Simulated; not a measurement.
Reactions of C₂H₇BBrN (`CNBCBr`).

Gas-phase electronic energies from the program, PBE0-D4/def2-TZVP geometries. CBS: MP2 limit from def2 TZ/QZ plus the TZ coupled-cluster correction, frozen cores. This one scheme is used for every species. For Br outer-core shells are correlated without core-valence functions, which leaves a few kJ/mol of doubt a bond. Scalar relativity is left out up to krypton. Each species was taken in one conformer, which may not be the lowest. Close contacts that the SMILES don't draw, and that count in the energies: Br···B 2.47 Å in `CBCBr`.

| reaction | HF/CBS(def2) (eV) |
| --- | --- |
| `CNBCBr` + `C=C1C=C1O` → `C=C1C=C1OC` + `NBCBr` | -0.06 |
| `CNBCBr` + H–F → `FCBr` + `BNC` | 0.72 |
| `CNBCBr` + `BN` → `BNBNC` + `CBr` | -0.70 |
| `CNBCBr` + `CBC=S` → `CBCBr` + `CNBC=S` | -0.11 |
| `CNBCBr` + `CC(=N)O` → `C/N=C(\C)O` + `NBCBr` | -0.02 |
| `CNBCBr` + SiH₄ → `CNB[SiH3]` + `CBr` | 0.21 |

(1) Give the CCSD(T)/CBS values in the same order. (Best estimate.)

Largest T1 diagnostic: 0.019, for `CBC=S`.

Results:

(1) Computed: 0.01, 1.04, -0.56, -0.05, -0.09, 0.20 eV.

Wall-clock times of runs on species here (2 to 13 atoms): PBE0-D4/def2-TZVP relaxation (17 runs), 0.76 s to 2.7 min each; PBE0-D4/def2-TZVP vibrational analysis (13 runs), 1.2 s to 3.5 min each. They ran on 2 to 4 threads of various Arm Neoverse and Intel Xeon processors (where recorded). Some hosts were shared with other jobs. The program was a development build.
